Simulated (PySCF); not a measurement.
All values below come from PBE-D3(BJ)/def2-TZVP // PBE0-D3(BJ)/def2-SVP in PySCF. All species are isolated molecules in the gas phase. One relaxed conformer stands for a flexible species; it need not be the lowest. Excitations are Tamm–Dancoff values on a coarser integration grid. The basis has no diffuse functions, so Rydberg states are missing or too high.

Reference species: [Ga(CH3)3(NH3)] (neutral, multiplicity 1).

```yaml
S1 excitation (TDA): 4.70 eV
HOMO–LUMO gap: 4.67 eV
```

Changed species: [Ga(CH3)3(H2S)] (adduct with H2S; the reference has adduct with NH3).

Question: What does the change do to the S1 excitation (TDA) and HOMO–LUMO gap?

Answer: the S1 excitation (TDA) decreases by 0.13 eV, to 4.57 eV; the HOMO–LUMO gap decreases by 0.11 eV, to 4.56 eV.
